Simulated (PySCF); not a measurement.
Al(OH)3(NH3) (AlH6NO3), SMILES N.[OH][Al]([OH])[OH] (of its parts, which are bonded in the computed structure), neutral, multiplicity 1.

Geometry optimised at B3LYP-D3(BJ)/def2-SVP. The structure was generated by enumeration; whether it is a known compound was not checked. Other conformers were not sampled.

All values below come from PBE/def2-TZVP run with PySCF.

The molecule is in vacuum.

Question: Estimate the frontier levels, gap, dipole moment and polarisability. (An estimate is asked for; the answer gives what the named calculation found.)

Answer: 
- highest occupied level: -6.01 eV
- lowest empty level: -0.72 eV
- orbital gap: 5.29 eV
- dipole moment: 2.89 D
- quadrupole, principal values (traceless, Buckingham form, about the centre of nuclear charge): -7.63, -7.63, 15.25 D·Å
- mean static polarisability: 45.5 bohr³ (6.74 Å³)
- polarisability, principal values: 45.0, 45.0, 46.6 bohr³
